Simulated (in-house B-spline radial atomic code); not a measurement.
## Ionising the lawrencium ion Lr⁴⁺ with different functionals

Computed with a B-spline radial code for spherical atoms: four-component Dirac-Coulomb Hamiltonian, Fermi nucleus of rms radius 5.94651 fm, spin-restricted, spherical fractional occupations for the functionals. The ionisation energy is the difference of two self-consistent energies, [Rn] 5f13 → [Rn] 5f12, without Breit or QED terms; ε is the level of the shell that loses the electron (mean over j). The electron is taken from both j subshells in proportion to 2j + 1, so the result is a j average, not the step between ground levels.

Hybrids are left out here: with spherical fractional occupations of an open shell their exact exchange keeps a self-interaction that integer-occupation calculations don't have.

| method | rung | ΔSCF (eV) | -ε(5f) (eV) |
| --- | --- | --- | --- |
| LDA VWN5 | LDA | 64.19 | 54.91 |
| relativistic LDA | LDA | 64.41 | 55.12 |
| LDA PW92 | LDA | 64.18 | 54.90 |
| LDA exchange-only | LDA | 62.28 | 53.04 |
| PBE | GGA | 63.92 | 54.63 |
| PBEsol | GGA | 63.95 | 54.66 |
| BLYP | GGA | 63.65 | 54.38 |
| RPBE | GGA | 63.86 | 54.57 |
| PW91 | GGA | 64.00 | 54.71 |
| BP86 | GGA | 64.00 | 54.71 |
| AM05 | GGA | 63.97 | 54.68 |
| OLYP | GGA | 64.41 | 55.07 |

Q: How do they compare with the NIST value?

A: NIST lists 56 eV ± 1.9 (tabulated theory, ground level to ground level). Errors run from +6.28 to +8.41 eV. The correlated functionals all miss on the same side by more than they spread, so the cause is common to them (Breit-QED terms, spin polarisation, the choice among j levels, multiplet and fine-structure energies, or a listed next ion that isn't the cheapest removal here) and closeness doesn't rank the functionals.

Cost: 12 timed runs behind this took 2.6 to 3.2 s of wall time each (median 2.7 s), on one thread (processor not recorded).
